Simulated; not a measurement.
Gas-phase electronic energies from the program, PBE0-D4/def2-TZVP geometries. CBS: MP2 limit from def2 TZ/QZ plus the TZ coupled-cluster correction, frozen cores. DFT in def2-TZVPP. Each species was taken in one conformer, which may not be the lowest.

`C[O][Al]([F])[SiH3]` + `CC(C)(C)C` → `CC(C)(C)C[SiH3]` + `C[O][AlH][F]`  (formal exchange of groups at the Si–Al bond)

`C[O][Al]([F])[SiH3]`:

Cartesian coordinates in Å:
```
C -0.360 -2.006 0.668
O 0.350 -1.480 -0.414
Al 0.712 0.027 -1.049
F 1.637 0.051 -2.411
Si -0.045 2.131 -0.081
H 0.307 -2.601 1.299
H -1.159 -2.662 0.308
H -0.815 -1.227 1.292
H -0.841 1.890 1.155
H 1.112 2.998 0.276
H -0.900 2.878 -1.043
```

`CC(C)(C)C`:

```xyz
17

C     0.353    0.446    1.416
C     0.000    0.000    0.000
C    -0.623   -1.392    0.046
C     1.265   -0.037   -0.852
C    -0.995    0.983   -0.610
H    -0.537    0.481    2.050
H     1.068   -0.241    1.878
H     0.802    1.444    1.413
H    -0.886   -1.739   -0.957
H    -1.535   -1.395    0.651
H     0.069   -2.118    0.481
H     1.041   -0.354   -1.875
H     1.998   -0.736   -0.438
H     1.735    0.949   -0.902
H    -1.267    0.687   -1.627
H    -0.574    1.991   -0.656
H    -1.914    1.030   -0.018
```

`CC(C)(C)C[SiH3]`:

```xyz
20

C    -0.749   -1.203    1.408
C    -0.394   -0.275    0.248
C    -0.740   -0.969   -1.066
C    -1.208    1.010    0.376
C     1.111    0.034    0.315
Si    1.880    1.160   -0.980
H    -0.186   -2.139    1.347
H    -1.815   -1.450    1.401
H    -0.519   -0.736    2.369
H    -0.542   -0.326   -1.927
H    -1.798   -1.241   -1.090
H    -0.155   -1.885   -1.193
H    -1.021    1.692   -0.457
H    -0.966    1.540    1.302
H    -2.279    0.787    0.388
H     1.673   -0.908    0.280
H     1.345    0.478    1.291
H     1.290    2.526   -0.965
H     3.333    1.288   -0.686
H     1.740    0.617   -2.359
```

`C[O][AlH][F]`:

Cartesian coordinates in Å:
```
C 1.055 -0.740 0.056
O -0.322 -0.505 -0.015
Al -1.365 0.798 -0.072
F -0.764 2.334 -0.048
H 1.379 -1.324 -0.811
H 1.636 0.188 0.082
H 1.289 -1.316 0.957
H -2.908 0.567 -0.149
```

| species | CAM-B3LYP energy (Eh) |
| --- | --- |
| `C[O][Al]([F])[SiH3]` | -748.87693 |
| `CC(C)(C)C` | -197.72108 |
| `CC(C)(C)C[SiH3]` | -488.42152 |
| `C[O][AlH][F]` | -458.16798 |

(1) Work out ΔE.

Largest T1 diagnostic among the species: 0.013.

Results:

(1) ΔE = (-488.42152) + (-458.16798) − (-748.87693) − (-197.72108) = 0.00851 Eh = +22.3 kJ/mol. CCSD(T)/CBS gives +18.4 kJ/mol.

Leaving LDA and LC-ωPBE aside and taking each functional with its dispersion term where it has one, the values, not all of them listed here, spread over 18.1 kJ/mol, from ωB97M-V to PBE-D4. LDA lies −10.7 kJ/mol from PBE without D4. From BLYP to BHLYP (50 % exact exchange), in def2-TZVPP and without D4, ΔE moves by −8.2 kJ/mol. The D4 term adds −9.1 kJ/mol with B3LYP and −5.1 kJ/mol with PBE0; it sums over pairs of atoms, weighted by their polarisabilities, and B3LYP, whose exchange is more repulsive, gets the larger term.

B3LYP here is the variant with VWN-RPA as its local correlation; programs differ in this.

Wall-clock times of runs on species here (8 to 20 atoms): PBE-D4/def2-TZVPP single point (4 runs), 2.4 to 15 s each on 2 to 4 threads, plus one NVIDIA H100 GPU for 2 of the runs; PBE0-D4/def2-TZVPP single point (4 runs), 2.9 to 15 s each on 2 to 4 threads, plus one NVIDIA H100 GPU for 2 of the runs; B97M-V/def2-TZVPP single point (4 runs), 7 to 17 s each on 2 to 4 threads, plus one NVIDIA H100 GPU for 2 of the runs; wB97M-V/def2-TZVPP single point (4 runs), 9 to 17 s each on 2 to 4 threads, plus one NVIDIA H100 GPU for 2 of the runs; CCSD(T)/def2-TZVPP single point (4 runs), 20 s to 2.5 min each on 2 to 4 threads, plus one NVIDIA H100 GPU for 2 of the runs; PBE0-D4/def2-TZVP vibrational analysis (2 runs), 2.2 to 2.5 min each on 2 to 4 threads. They ran on AMD EPYC 7R13 or Arm Neoverse V2 (where recorded). Some hosts and some GPUs were shared, so the times are rough. The program was a development build.
